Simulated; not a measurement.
Relaxation path of W(O)2(OH)2 (start shape: square pyramidal with the centre at the apex). Method: PBE-D3(BJ)/def2-TZVP with def2 ECPs, unrestricted.

```xyz
7

W     -0.4168    -0.3432     0.7734
O     -0.4168    -1.8795     0.0571
O     -1.9531    -0.3432     0.0570
O     -0.4168     1.3470    -0.0147
H     -0.2571     2.1010    -0.5989
O      1.2723    -0.3432    -0.0142
H      2.1883    -0.5388    -0.2598
```
Charge 0, spin multiplicity 3.

Energy above the end point at the optimiser's evaluations (trial steps that it rejected included):

```json
[
 {"evaluation": "1", "kcal/mol": "66.74"},
 {"evaluation": "3", "kcal/mol": "22.40"},
 {"evaluation": "4", "kcal/mol": "17.25"},
 {"evaluation": "6", "kcal/mol": "11.42"},
 {"evaluation": "8", "kcal/mol": "4.47"},
 {"evaluation": "9", "kcal/mol": "2.29"},
 {"evaluation": "11", "kcal/mol": "3.09"},
 {"evaluation": "12", "kcal/mol": "0.30"},
 {"evaluation": "14", "kcal/mol": "0.14"},
 {"evaluation": "16", "kcal/mol": "0.00"},
 {"evaluation": "17", "kcal/mol": "0.00"},
 {"evaluation": "19", "kcal/mol": "0.00"}
]
```

Distances along the way (Å):

```tsv
evaluation	W1–O3	W1–O2	W1–O6
1	1.70	1.70	1.86
4	1.81	1.80	1.93
8	1.83	1.81	1.92
11	1.83	1.81	1.90
15	1.80	1.80	1.91
19	1.80	1.80	1.91
```

Outcome: the intended bonds are there, in a shape that is four-coordinate with largest angles of 136° and 136°; minimum (C2). Spin–orbit coupling is left out, which matters for heavy atoms. The multiplicity was held at 3 and other spin states were not computed. This triplet is an excited state: the ground state of this d⁰ W(VI) molecule is a closed-shell singlet. <S²> = 2.01.
